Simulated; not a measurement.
Results of a calculation; reference values are marked as such.
Q: These are the eigenvalues of the occupied orbitals of an atom or ion with whole-number occupations (hartree). Level of theory: Dirac Kohn-Sham, AM05, spin-unpolarised, spherical densities, point nucleus (a radial shooting solver on a logarithmic mesh with Libxc functionals).

orbital  eigenvalue
1s1/2     -6571.310
2s1/2     -1317.560
2p1/2     -1275.215
2p3/2     -932.4876
3s1/2     -349.8050
3p1/2     -331.0125
3p3/2     -248.6245
3d3/2     -221.8077
3d5/2     -207.3123
4s1/2     -98.07058
4p1/2     -89.30509
4p3/2     -66.08838
4d3/2     -53.16940
4d5/2     -49.33190
4f5/2     -32.33175
4f7/2     -31.21580
5s1/2     -24.55455
5p1/2     -20.77189
5p3/2     -14.25780
5d3/2      -8.95920
5d5/2      -8.02903
6s1/2      -4.10666
6p1/2      -2.82858
5f5/2      -1.88403
5f7/2      -1.70340
6p3/2      -1.59026
7s1/2      -0.29664
6d3/2      -0.25760
6d5/2      -0.17711

Which element is it, and in what charge state? The configuration may be excited. Open shells, if any, fill j = l - 1/2 first.

A: Z = 109, meitnerium, charge 0: Mt in [Rn] 5f14 6d7 7s2. The list shows which subshells hold electrons but not how many an open one holds; the 1s level, -6571.3 hartree, gives Z - s = 114.6 by -(Z - s)^2/2, which with screening and relativity narrows Z to a few neighbours, and the depths of the outer levels then fix element, charge and occupations together.

The calculation behind this took 0.35 s of wall time on one thread (processor not recorded).
